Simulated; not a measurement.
Reactions of `[CH3][Hf]([F])([F])[Br]`.

Gas-phase electronic energies from the program, PBE0-D4/def2-TZVP geometries. CCSD(T)/CBS adds triple-zeta CCSD(T) − MP2 to the extrapolated MP2 energy (def2 sets, frozen cores). This one scheme is used for every species. Double bonds are as drawn, so ΔE can hold a change between cis and trans. DFT in def2-TZVPP. Elements past krypton have def2 core potentials. For Br, Ge, Hf outer-core shells are correlated without core-valence functions, which leaves a few kJ/mol of doubt a bond. Scalar relativity is left out up to krypton. Each species was taken in one conformer, which may not be the lowest.

| reaction | ωB97X-V (kcal/mol) | HF/CBS(def2) (kcal/mol) |
| --- | --- | --- |
| `[CH3][Hf]([F])([F])[Br]` + `OC(F)(F)F` → `[CH3][Hf]([OH])([F])[Br]` + tetrafluoromethane | 12.2 | 10.9 |
| `[CH3][Hf]([F])([F])[Br]` + `[F][Ge]([F])([F])[Cl]` → `[CH3][Hf]([F])([F])[F]` + `[F][Ge]([F])([Cl])[Br]` | -9.0 | -4.0 |
| `[CH3][Hf]([F])([F])[Br]` + `B/C=C(/O)F` → `[OH][Hf]([F])([F])[Br]` + `B/C=C(/C)F` | -42.3 | -45.0 |
| `[CH3][Hf]([F])([F])[Br]` + H₂O → `[OH][Hf]([F])([F])[Br]` + CH₄ | -44.1 | -46.4 |
| `[CH3][Hf]([F])([F])[Br]` + H–F → `[F][Hf]([F])([F])[Br]` + CH₄ | -54.2 | -56.3 |
| `[CH3][Hf]([F])([F])[Br]` + HCl → `[CH3][Hf]([F])([F])[Cl]` + HBr | -0.5 | 0.0 |

Task: Give the CCSD(T)/CBS values in the same order. (An estimate is asked.)

Result: The calculation gave: 11.3, -7.7, -43.5, -41.9, -50.6, 0.4 kcal/mol.

Largest T1 diagnostic: 0.016, for `[CH3][Hf]([F])([F])[F]`.

Wall-clock times of runs on species here (2 to 11 atoms): PBE0-D4/def2-TZVPP single point (17 runs), 0.15 to 11 s each on 2 to 4 threads, plus one NVIDIA H100 GPU for one of the runs; PBE0-D4/def2-TZVP vibrational analysis (17 runs), 0.8 s to 5.3 min each on 2 to 4 threads, plus one NVIDIA H100 GPU for 2 of the runs. They ran on various AMD EPYC, Arm Neoverse and Intel Xeon processors (where recorded). Some hosts and some GPUs were shared, so the times are rough. The program was a development build.
